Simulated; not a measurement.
Isoelectronic series with 31 electrons, each ion in its NIST ground configuration. Method: scalar-relativistic Kohn-Sham, r2SCAN, spin-polarised, spherical densities, finite nucleus; open shells are filled with parallel spins first (spin-orbit coupling, left out, can overturn this in heavy ions); meta-GGA in the generalised Kohn-Sham scheme; Fermi nuclear charge, rms radius of each element as measured or else 0.836 A^(1/3) + 0.57 fm; computed with a radial shooting solver on a logarithmic mesh with Libxc functionals. Total energies (hartree) and orbital eigenvalues (eV) (* marks an orbital that is empty in some or all of the ions):

| ion | configuration | E (hartree) | 4p down* | 4p up | 4s down |
|---|---|---|---|---|---|
| La26+ | [Ar] 3d10 4s2 4p1 | -8165.8520 | -867.6521 | -873.6871 | -944.2552 |
| Nd29+ | [Ar] 3d10 4s2 4p1 | -9191.8731 | -1047.048 | -1053.600 | -1135.901 |
| Eu32+ | [Ar] 3d10 4s2 4p1 | -10286.0716 | -1242.978 | -1250.051 | -1345.638 |
| Dy35+ | [Ar] 3d10 4s2 4p1 | -11450.1619 | -1455.587 | -1463.187 | -1573.881 |
| Tm38+ | [Ar] 3d10 4s2 4p1 | -12686.0220 | -1685.036 | -1693.169 | -1821.100 |
| Hf41+ | [Ar] 3d10 4s2 4p1 | -13995.5969 | -1931.508 | -1940.181 | -2087.810 |
| Re44+ | [Ar] 3d10 4s2 4p1 | -15381.2703 | -2195.195 | -2204.418 | -2374.618 |
| Pt47+ | [Ar] 3d10 4s2 4p1 | -16845.4753 | -2476.311 | -2486.094 | -2682.181 |
| Tl50+ | [Ar] 3d10 4s2 4p1 | -18391.0452 | -2775.083 | -2785.438 | -3011.253 |
| Po53+ | [Ar] 3d10 4s2 4p1 | -20021.0209 | -3091.755 | -3102.698 | -3362.669 |
| Fr56+ | [Ar] 3d10 4s2 4p1 | -21738.8051 | -3426.589 | -3438.135 | -3737.369 |
| Th59+ | [Ar] 3d10 4s2 4p1 | -23548.5040 | -3779.859 | -3792.028 | -4136.456 |
| Np62+ | [Ar] 3d10 4s2 4p1 | -25455.0590 | -4151.854 | -4164.671 | -4561.237 |
| Cm65+ | [Ar] 3d10 4s2 4p1 | -27462.5008 | -4542.894 | -4556.385 | -5012.959 |
| Es68+ | [Ar] 3d10 4s2 4p1 | -29577.2324 | -4953.301 | -4967.499 | -5493.328 |
| No71+ | [Ar] 3d10 4s2 4p1 | -31805.4867 | -5383.424 | -5398.367 | -6004.128 |

Timing: 16 timed runs behind this took 0.12 to 0.15 s of wall time each (median 0.13 s), on one thread (processor not recorded).
